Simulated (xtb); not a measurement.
BrSi, charge +1, singlet, from a rough starting geometry (a state made from the parent by changing its charge); GFN2-xTB in xtb 6.7.1.

The xtb input:
```
$ xtb mol.xyz --gfn 2 --chrg 1 --opt vtight --json

# file mol.xyz
2

Si     0.05022442    -0.02939988    -1.10156141
Br     0.00145134     0.04015444     1.07127986
```

The log (banner, timings and long lists left out):

```
   ID    Z sym.   atoms
    1   14 Si     1
    2   35 Br     2

           -------------------------------------------------
          |                Calculation Setup                |
           -------------------------------------------------

           -------------------------------------------------
          |                 G F N 2 - x T B                 |
           -------------------------------------------------

          ...................................................
          :                      SETUP                      :
          :.................................................:
          :  # basis functions                  20          :
          :  # atomic orbitals                  18          :
          :  # shells                            6          :
          :  # electrons                        10          :
          :  max. iterations                   250          :
          :  Hamiltonian                  GFN2-xTB          :
          :  restarted?                      false          :
          :  GBSA solvation                  false          :
          :  PC potential                    false          :
          :  electronic temp.          300.0000000     K    :
          :  accuracy                    1.0000000          :
          :  -> integral cutoff          0.2500000E+02      :
          :  -> integral neglect         0.1000000E-07      :
          :  -> SCF convergence          0.1000000E-05 Eh   :
          :  -> wf. convergence          0.1000000E-03 e    :
          :  Broyden damping             0.4000000          :
          :  net charge                          1          :
          :  unpaired electrons                  0          :
          ...................................................

 iter      E             dE          RMSdq      gap      omega  full diag
   1     -5.1718686 -0.517187E+01  0.170E+01    4.56       0.0  T
   2     -5.1936047 -0.217360E-01  0.255E+01    2.11       1.0  T
   3     -5.3181340 -0.124529E+00  0.221E+01    2.55       1.0  T
   4     -5.3383399 -0.202059E-01  0.215E+01    2.98       1.0  T
   5     -5.3463559 -0.801602E-02  0.537E+00    3.15       1.0  T
   6     -5.3093088  0.370471E-01  0.436E+00    2.65       1.0  T
   7     -5.3241910 -0.148822E-01  0.361E+00    3.49       1.0  T
   8     -5.3483361 -0.241451E-01  0.121E+00    3.18       1.0  T
   9     -5.3458175  0.251854E-02  0.156E+00    3.28       1.0  T
  10     -5.3482039 -0.238634E-02  0.936E-01    3.23       1.0  T
  11     -5.3494559 -0.125198E-02  0.160E-01    3.16       1.0  T
  12     -5.3494812 -0.253261E-04  0.722E-02    3.15       1.0  T
  13     -5.3494795  0.164757E-05  0.460E-02    3.14       1.5  T
  14     -5.3494808 -0.124243E-05  0.237E-02    3.15       3.0  T
  15     -5.3494815 -0.670027E-06  0.218E-03    3.15      32.4  T
  16     -5.3494815 -0.474687E-08  0.424E-04    3.15     166.7  T
  17     -5.3494815 -0.133276E-09  0.445E-06    3.15   15886.4  T

   *** convergence criteria satisfied after 17 iterations ***

         :::::::::::::::::::::::::::::::::::::::::::::::::::::
         ::                     SUMMARY                     ::
         :::::::::::::::::::::::::::::::::::::::::::::::::::::
         :: total energy              -5.339083721938 Eh    ::
         :: gradient norm              0.017253450324 Eh/a0 ::
         :: HOMO-LUMO gap              3.146416268710 eV    ::
         ::.................................................::
         :: SCC energy                -5.349481460061 Eh    ::
         :: -> isotropic ES            0.132453800649 Eh    ::
         :: -> anisotropic ES          0.000293299074 Eh    ::
         :: -> anisotropic XC         -0.015508670992 Eh    ::
         :: -> dispersion             -0.000900745004 Eh    ::
         :: repulsion energy           0.010397738123 Eh    ::
         :: add. restraining           0.000000000000 Eh    ::
         :: total charge               1.000000000000 e     ::
         :::::::::::::::::::::::::::::::::::::::::::::::::::::

      -----------------------------------------------------------
     |                   =====================                   |
     |                        A N C O P T                        |
     |                   =====================                   |
     |               Approximate Normal Coordinate               |
     |                Rational Function Optimizer                |
      -----------------------------------------------------------
      -----------------------------------------------------------
     |                   =====================                   |
     |                        A N C O P T                        |
     |                   =====================                   |
     |               Approximate Normal Coordinate               |
     |                Rational Function Optimizer                |
      -----------------------------------------------------------

          ...................................................
          :                      SETUP                      :
          :.................................................:
          :   optimization level         verytight          :
          :   max. optcycles                   200          :
          :   ANC micro-cycles                  20          :
          :   degrees of freedom                 1          :
          :.................................................:
          :   RF solver                   davidson          :
          :   write xtbopt.log                true          :
          :   linear (good luck)              true          :
          :   energy convergence         0.1000000E-06 Eh   :
          :   grad. convergence          0.2000000E-03 Eh/α :
          :   maxmium RF displ.          1.0000000          :
          :   Hlow (freq-cutoff)         0.1000000E-01      :
          :   Hmax (freq-cutoff)         5.0000000          :
[...]
 * total energy  :    -5.3390837 Eh     change        0.7105427E-14 Eh
 * total energy  :    -5.3388918 Eh     change        0.1919531E-03 Eh
 * total energy  :    -5.3394784 Eh     change       -0.5866574E-03 Eh
 * total energy  :    -5.3394860 Eh     change       -0.7543182E-05 Eh
 * total energy  :    -5.3394861 Eh     change       -0.9765102E-07 Eh
   *** GEOMETRY OPTIMIZATION CONVERGED AFTER 5 ITERATIONS ***
[...]
          :  # atomic orbitals                  18          :
          :  # shells                            6          :
          :  # electrons                        10          :
          :  max. iterations                   250          :
          :  Hamiltonian                  GFN2-xTB          :
          :  restarted?                      false          :
          :  GBSA solvation                  false          :
          :  PC potential                    false          :
          :  electronic temp.          300.0000000     K    :
          :  accuracy                    1.0000000          :
          :  -> integral cutoff          0.2500000E+02      :
          :  -> integral neglect         0.1000000E-07      :
          :  -> SCF convergence          0.1000000E-05 Eh   :
          :  -> wf. convergence          0.1000000E-03 e    :
          :  Broyden damping             0.4000000          :
          :  net charge                          1          :
          :  unpaired electrons                  0          :
          ...................................................

 iter      E             dE          RMSdq      gap      omega  full diag
   1     -5.3529135 -0.535291E+01  0.426E-04    3.22       0.0  T
   2     -5.3529135  0.634826E-10  0.367E-04    3.22     192.8  T
   3     -5.3529135 -0.133298E-09  0.211E-04    3.22     335.5  T

   *** convergence criteria satisfied after 3 iterations ***

         :::::::::::::::::::::::::::::::::::::::::::::::::::::
         ::                     SUMMARY                     ::
         :::::::::::::::::::::::::::::::::::::::::::::::::::::
         :: total energy              -5.339486067360 Eh    ::
         :: gradient norm              0.000182097425 Eh/a0 ::
         :: HOMO-LUMO gap              3.221513864386 eV    ::
         ::.................................................::
         :: SCC energy                -5.352913522460 Eh    ::
         :: -> isotropic ES            0.132291140182 Eh    ::
         :: -> anisotropic ES          0.000373732921 Eh    ::
         :: -> anisotropic XC         -0.016425339263 Eh    ::
         :: -> dispersion             -0.000901437616 Eh    ::
         :: repulsion energy           0.013427455101 Eh    ::
         :: add. restraining           0.000000000000 Eh    ::
         :: total charge               1.000000000000 e     ::
         :::::::::::::::::::::::::::::::::::::::::::::::::::::

           -------------------------------------------------
          |                Property Printout                |
           -------------------------------------------------

    * Orbital Energies and Occupations

         #    Occupation            Energy/Eh            Energy/eV
      -------------------------------------------------------------
         1        2.0000           -1.0893327             -29.6423
         2        2.0000           -0.8975523             -24.4236
         3        2.0000           -0.7062784             -19.2188
         4        2.0000           -0.7062784             -19.2188
         5        2.0000           -0.6976580             -18.9842 (HOMO)
         6                         -0.5792696             -15.7627 (LUMO)
         7                         -0.5792696             -15.7627
         8                         -0.4786272             -13.0241
         9                         -0.3509094              -9.5487
        10                         -0.3509094              -9.5487
        11                         -0.3254234              -8.8552
        12                         -0.3254234              -8.8552
        13                         -0.2308577              -6.2820
        14                         -0.2206643              -6.0046
        15                         -0.2206643              -6.0046
        16                         -0.1354136              -3.6848
       ...                                ...                  ...
        18                          0.9888376              26.9076
      -------------------------------------------------------------
                  HL-Gap            0.1183885 Eh            3.2215 eV
             Fermi-level           -0.6384638 Eh          -17.3735 eV

     #   Z          covCN         q      C6AA      α(0)
     1  14 Si       0.831     0.738   205.526    31.155
     2  35 Br       0.831     0.262   177.712    21.493

 Mol. C6AA /au·bohr⁶  :        750.231212
 Mol. C8AA /au·bohr⁸  :      50617.418081
 Mol. α(0) /au        :         52.648061

Wiberg/Mayer (AO) data.
largest (>0.10) Wiberg bond orders for each atom

 ---------------------------------------------------------------------------
     #   Z sym  total        # sym  WBO       # sym  WBO       # sym  WBO
 ---------------------------------------------------------------------------
     1  14 Si   2.036 --     2 Br   2.036
     2  35 Br   2.036 --     1 Si   2.036
 ---------------------------------------------------------------------------

Topologies differ in total number of bonds
Writing topology from bond orders to xtbtopo.mol

molecular dipole:
                 x           y           z       tot (Debye)
 q only:        0.070      -0.021      -0.991
   full:        0.088      -0.046      -1.771       4.509
molecular quadrupole (traceless):
                xx          xy          yy          xz          yz          zz
 q only:       -2.066      -0.006      -2.070      -0.211       0.182       4.136
  q+dip:       -1.363      -0.006      -1.372      -0.220       0.102       2.735
   full:        0.409      -0.002       0.397      -0.101      -0.068      -0.806

optimized geometry written to: xtbopt.xyz

           -------------------------------------------------
          | TOTAL ENERGY               -5.339486067360 Eh   |
          | GRADIENT NORM               0.000182097425 Eh/α |
          | HOMO-LUMO GAP               3.221513864386 eV   |
           -------------------------------------------------
```
